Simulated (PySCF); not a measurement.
B(H)3(OH2) (BH5O), SMILES B.O (of its parts, which are bonded in the computed structure), neutral, multiplicity 1.

Geometry: B3LYP-D3(BJ)/def2-TZVP.

Computed with TDDFT-PBE0/def2-TZVPD (PySCF).

Vertical excitations. The molecule is in vacuum. State labels are in the subgroup Cs.

Computed excitation energies, oscillator strengths and character:
| state | symmetry | energy (eV) | λ (nm) | f | main pairs |
|---|---|---|---|---|---|
| S1 | A' | 6.09 | 203 | 0.002 | HOMO→LUMO 98 % |
| S2 | A" | 6.36 | 195 | 0.006 | HOMO−1→LUMO 99 % |
| S3 | A" | 7.94 | 156 | 0.000 | HOMO→LUMO+1 99 % |
| S4 | A' | 8.06 | 154 | 0.062 | HOMO→LUMO+2 96 % |
| S5 | A' | 8.22 | 151 | 0.000 | HOMO−1→LUMO+1 99 % |
| S6 | A" | 8.28 | 150 | 0.065 | HOMO−1→LUMO+2 97 % |
| S7 | A' | 8.78 | 141 | 0.063 | HOMO−2→LUMO 53 %, HOMO→LUMO+3 41 % |
| S8 | A' | 8.78 | 141 | 0.009 | HOMO→LUMO+4 74 %, HOMO→LUMO+3 16 % |
| S9 | A' | 8.88 | 140 | 0.045 | HOMO→LUMO+3 41 %, HOMO−2→LUMO 38 %, HOMO→LUMO+4 17 % |
| S10 | A" | 8.95 | 138 | 0.028 | HOMO−1→LUMO+3 62 %, HOMO−1→LUMO+4 35 % |
| T1 | A' | 5.89 | 210 | 0 | HOMO→LUMO 95 % |
| T2 | A" | 6.17 | 201 | 0 | HOMO−1→LUMO 95 % |
| T3 | A' | 7.72 | 161 | 0 | HOMO→LUMO+2 84 % |
| T4 | A" | 7.85 | 158 | 0 | HOMO→LUMO+1 83 %, HOMO−1→LUMO+2 13 % |
Triplets are in the Tamm–Dancoff approximation, which puts them higher than full response would, so one can lie above its singlet here.
